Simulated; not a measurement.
The numbers below are computed, except where a source is named.
Question: Coulomb parameter of the 5d shell of the lutetium ion Lu+ in the model configuration [Xe] 4f14 5d0.5 6s1.5, as a second difference U = [E(n + 0.25) + E(n - 0.25) - 2 E(n)] / (0.25)^2 with all orbitals relaxed. "Bare": the charge of the atom changes with n. "Screened": the 6s shell takes up the change at fixed total charge, which measures U(5d,5d) + U(6s,6s) - 2 U(5d,6s). Code: a radial shooting solver on a logarithmic mesh with Libxc functionals. Model: scalar-relativistic Kohn-Sham, PBE, spin-unpolarised, spherical densities, point nucleus. Estimate both.

Answer: U(bare) = 8.256 eV, U(screened by 6s) = 0.475 eV, against the Slater integral F0(5d,5d) = 10.207 eV with frozen orbitals.

Time and hardware: 5 timed runs behind this needed 0.2 to 0.21 s of wall time each (median 0.2 s), on one thread (processor not recorded).
